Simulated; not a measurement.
Program: an electronic-structure code.

input.yaml

```yaml
accuracy: low
crystal:
  lattice:
    - [11.518769, 0.0, 0.0]
    - [3.83959, 6.650365, 0.0]
    - [0.0, 0.0, 20.578765]
  atoms:
    - { symbol: H, position: [0.1111111, 0.1666667, 0.0485938] }
    - { symbol: H, position: [0.4444444, 0.1666667, 0.0485938] }
    - { symbol: H, position: [0.7777778, 0.1666667, 0.0485938] }
    - { symbol: H, position: [0.1111111, 0.6666667, 0.0485938] }
    - { symbol: H, position: [0.4444444, 0.6666667, 0.0485938] }
    - { symbol: H, position: [0.7777778, 0.6666667, 0.0485938] }
    - { symbol: Si, position: [0.1111111, 0.1666667, 0.1214845] }
    - { symbol: Si, position: [0.4444444, 0.1666667, 0.1214845] }
    - { symbol: Si, position: [0.7777778, 0.1666667, 0.1214845] }
    - { symbol: Si, position: [0.1111111, 0.6666667, 0.1214845] }
    - { symbol: Si, position: [0.4444444, 0.6666667, 0.1214845] }
    - { symbol: Si, position: [0.7777778, 0.6666667, 0.1214845] }
    - { symbol: Si, position: [-0.11376177, 0.33694446, 0.16262925] }
    - { symbol: Si, position: [0.22525416, 0.33388186, 0.15686671] }
    - { symbol: Si, position: [0.55403617, 0.33377462, 0.16019283] }
    - { symbol: Si, position: [-0.10702855, 0.82498275, 0.15843935] }
    - { symbol: Si, position: [0.22547932, 0.8282093, 0.15835415] }
    - { symbol: Si, position: [0.55757463, 0.83505393, 0.1574168] }
    - { symbol: Si, position: [-0.11578198, 0.34721386, 0.27768712] }
    - { symbol: Si, position: [0.22522889, 0.3377027, 0.27344912] }
    - { symbol: Si, position: [0.5523214, 0.33832264, 0.27202056] }
    - { symbol: Si, position: [-0.10375066, 0.83487868, 0.27008241] }
    - { symbol: Si, position: [0.22563988, 0.83735656, 0.26926019] }
    - { symbol: Si, position: [0.57297553, 0.82534466, 0.27097547] }
    - { symbol: Si, position: [0.00721698, 0.00463747, 0.31183052] }
    - { symbol: Si, position: [0.34781116, -0.01037156, 0.30407673] }
    - { symbol: Si, position: [0.67557469, 0.00804047, 0.30494419] }
    - { symbol: Si, position: [-0.00110187, 0.50633241, 0.30840495] }
    - { symbol: Si, position: [0.32509974, 0.51958068, 0.31231073] }
    - { symbol: Si, position: [0.66393548, 0.512457, 0.31788489] }
    - { symbol: Cl, position: [0.34088291, -0.00295863, 0.40491334] }
    - { symbol: Cl, position: [0.66557985, 0.0035217, 0.40414462] }
    - { symbol: Cl, position: [-0.02094612, 0.53572504, 0.40801772] }
    - { symbol: Cl, position: [0.33559741, 0.49111093, 0.41193932] }
    - { symbol: Cl, position: [0.65188272, 0.51942178, 0.42035431] }
basis:
  ecutwfc: 420.0
kpoints:
  mp_grid: { grid: [1, 2, 1] }
hamiltonian:
  xc: pbesol
  pseudopotentials: { kind: paw, paw: { folder: soft_1 } }
scf:
  occupations: { method: fermi_dirac, width: 0.05 }
  lower_state_search: "off"
  max_iter: 98
md:
  timestep: 0.5
  n_steps: 25
  ensemble: nve
  temperature: 450.0
  initial_velocities: maxwell_boltzmann
  seed: 804211
  constraints: [{ sites: [0, 1, 2, 3, 4, 5, 6, 7, 8, 9, 10, 11] }]
  temperature_schedule: [{ n_steps: 10, end_temperature: 100.0 }]
```

Launched with:

```bash
$ dft run input.yaml --threads 2 --pin off --max-ram 5120MiB --backend cpu --events-out ev --progress --plain --runs-dir out
```

**Question.** Does this input run?

**Answer.** The input was rejected before any iteration.

```
Error: invalid value for `md.temperature_schedule`: only applies to ensemble: nvt_langevin, nvt_nose_hoover or npt_langevin, whose set-point it moves — drop it or switch ensemble
```

The PBEsol dynamics run behind this (35 atoms in its input) lasted 0.09 s of wall time on 2 threads of Arm Neoverse V1, with a peak memory of 0.09 GiB. The host was shared, so the time is rough. The program was a development build.
